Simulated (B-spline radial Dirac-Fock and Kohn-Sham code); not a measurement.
X-ray form factors of seaborgium in several charge states

The computed values come from a radial atomic solver: Dirac-Fock orbitals of the configuration average with a finite nucleus.

Configurations: Sg⁶⁵⁺ [Kr] 4d5; Sg⁶⁶⁺ [Kr] 4d4; Sg⁶⁹⁺ [Kr] 4d1. The first column is f₀ of Sg⁶⁵⁺, the others are differences from it.

```
s (Å⁻¹)   Sg⁶⁵⁺  Δ Sg⁶⁶⁺  Δ Sg⁶⁹⁺
      0  41.000   -1.000   -4.000
    0.1  40.909   -0.994   -3.977
    0.2  40.639   -0.976   -3.908
    0.3  40.195   -0.948   -3.796
    0.4  39.587   -0.909   -3.643
    0.5  38.828   -0.860   -3.455
    0.7  36.923   -0.742   -2.993
    0.9  34.627   -0.606   -2.458
    1.1  32.105   -0.466   -1.902
    1.4  28.236   -0.272   -1.130
```
